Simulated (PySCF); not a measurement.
## Computed structure and properties of [Ac(OH)2]+

System: [Ac(OH)2]+ (singlet); start: template (C2). Method: PySCF 2.14.0, RKS PBE0, Ac Stuttgart RSC 1997 with ECP60, O def2-SVP, H def2-SVP; non-relativistic Hamiltonian with scalar-relativistic core potentials where named; density fitting; no spin-orbit coupling.

Input of the relaxation:

```python
mol = gto.M(atom='''
Ac     0.00000     0.00000    -0.12268
O      2.09640    -0.00000     0.81552
H      3.05600    -0.09060     0.87462
O     -2.09640     0.00000     0.81552
H     -3.05600     0.09060     0.87462''',
    basis={'Ac': 'Stuttgart RSC 1997', 'O': 'def2-SVP', 'H': 'def2-SVP'},
    ecp={'Ac': 'Stuttgart RSC 1997'},
    charge=1, spin=0)
mf = dft.RKS(mol, xc='PBE0')
mf.grids.atom_grid = (50, 194)  # f atoms: unpruned, at least (60, 302)
mf = mf.density_fit()  # fitting sets: Ac AutoAux, O def2-universal-JKFIT, H def2-universal-JKFIT
mf.conv_tol = 1e-08; mf.max_cycle = 55
mf.kernel(dm0)  # dm0: converged density of the start geometry
# quasi-Newton relaxation in Cartesian coordinates to a largest gradient under 0.00045 Eh/bohr, steps kept in the point group
```

Run from Python with OMP_NUM_THREADS=2; the lines above give its settings. Where DIIS fails, smearing, a level shift and second-order steps follow.
It took 2.1 min on 2 threads of Intel(R) Xeon(R) Platinum 8259CL CPU @ 2.50GHz (Skylake/Cascade Lake), with other jobs on the host, from the converged density of the start.

Course of the relaxation:

| step | energy above end (eV) | largest force component within the symmetry (eV/Å) |
| --- | --- | --- |
| 0 | 0.7392 | 2.236 |
| 1 | 0.3603 | 1.035 |
| 2 | 0.2208 | 0.878 |
| 3 | 0.2050 | 0.993 |
| 4 | 0.1255 | 0.650 |
| 5 | 0.0793 | 0.809 |
| 6 | 0.0549 | 0.583 |
| 7 | 0.0290 | 0.604 |
| 8 | 0.0142 | 0.280 |
| 9 | 0.0053 | 0.144 |
| 10 | 0.0007 | 0.074 |
| 11 | 0.0002 | 0.025 |
| 12 | 0.0000 | 0.013 |
| 13 | 0.0000 | 0.014 |

Relaxed geometry (C2v):

```xyz
5

Ac    0.0000    0.0000   -0.5725
O     1.7550   -0.0359    0.6293
H     2.4591   -0.0488    1.2858
O    -1.7550    0.0359    0.6293
H    -2.4591    0.0488    1.2858
```

```tsv
contact	Å
Ac1–O2 (OH)	2.127
Ac1–O4 (OH)	2.127
```

On the finer grid (75, 302):

The HOMO is -13.19 eV and the LUMO is -6.40 eV. The dipole about the centre of mass is 2.96 D, the set of Mulliken populations of Ac1 outside the core potential is s 4.10, p 12.04, d 11.02, f 0.40 and the D3(BJ) dispersion energy (not in the energies) is -0.072 eV.

```json
{"atom": "Ac1", "Mulliken (e)": "1.44", "Löwdin (e)": "1.08", "spin (e)": "0.00"}
{"atom": "O2", "Mulliken (e)": "-0.45", "Löwdin (e)": "-0.16", "spin (e)": "0.00"}
{"atom": "H3", "Mulliken (e)": "0.23", "Löwdin (e)": "0.12", "spin (e)": "0.00"}
{"atom": "O4", "Mulliken (e)": "-0.45", "Löwdin (e)": "-0.16", "spin (e)": "0.00"}
{"atom": "H5", "Mulliken (e)": "0.23", "Löwdin (e)": "0.12", "spin (e)": "0.00"}
```

A rough frequency check found all modes real, so this is a minimum.

Taking off one OH (charge -1, singlet; the rest: singlet) in vacuum, both parts rigid, costs 16.64 eV; the small basis without counterpoise inflates it. Most of it is the attraction of opposite charges; other ways to part are cheaper, and one spin state was tried for the rest.

Rigid scan of OH along the line from its metal:

distance to O2 (Å), energy (eV) and a bar:
```
     1.83      1.576 ########
     1.93      0.610 ###
     2.03      0.132 #
     2.13      0.000 
     2.23      0.102 #
     2.33      0.363 ##
     2.53      1.142 ######
     2.83      2.504 #############
     3.23      4.150 ######################
     3.73      5.574 ##############################
```

One start shape was tried, so this needn't be the lowest isomer.
